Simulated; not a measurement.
Reactions of `C[Si](O)(O)[SiH3]`.

Calculated with an electronic-structure code (gas phase, PBE0-D4/def2-TZVP geometries, no zero-point term in ΔE). CCSD(T)/CBS adds triple-zeta CCSD(T) − MP2 to the extrapolated MP2 energy (def2 sets, frozen cores). This one scheme is used for every species. DFT in def2-TZVPP. No spin–orbit coupling; open shells (•) take unrestricted orbitals. For Se outer-core shells are correlated without core-valence functions, which leaves a few kJ/mol of doubt a bond. Scalar relativity is left out up to krypton. One conformer a species, not always the lowest.

```json
{"reaction": "`C[Si](O)(O)[SiH3]` + `OC(O)=[Se]` → `OC(=[Se])O[SiH3]` + `C[SiH](O)O`", "CCSD(T)/CBS(def2) (kJ/mol)": "-96"}
{"reaction": "`C[Si](O)(O)[SiH3]` → `O[SiH3]` + `C[Si]O`", "CCSD(T)/CBS(def2) (kJ/mol)": "205"}
{"reaction": "`C[Si](O)(O)[SiH3]` → `[CH3]`• + `O[Si](O)[SiH3]`•", "CCSD(T)/CBS(def2) (kJ/mol)": "401"}
{"reaction": "`C[Si](O)(O)[SiH3]` → `OC([SiH3])O[SiH3]`", "CCSD(T)/CBS(def2) (kJ/mol)": "?"}
{"reaction": "`C[Si](O)(O)[SiH3]` + `C=CC(N)[SeH]` → `C=C[Si](O)(O)[SiH3]` + `CC(N)[SeH]`", "CCSD(T)/CBS(def2) (kJ/mol)": "13"}
```

(1) Fill in the missing values. (An estimate is asked.)

Largest T1 diagnostic: 0.016, for `O[Si](O)[SiH3]`•.

## Answers

(1) The program gave: `C[Si](O)(O)[SiH3]` → `OC([SiH3])O[SiH3]`: +288.2 kJ/mol.

Wall-clock times of runs on species here: CCSD(T)/def2-TZVPP single point (12 runs), 1.1 s to 5.6 min each. They ran on 2 to 4 threads of various AMD EPYC, Arm Neoverse and Intel Xeon processors (where recorded), plus one NVIDIA H100 GPU for one of the runs. Some shared hosts and GPUs; development build.
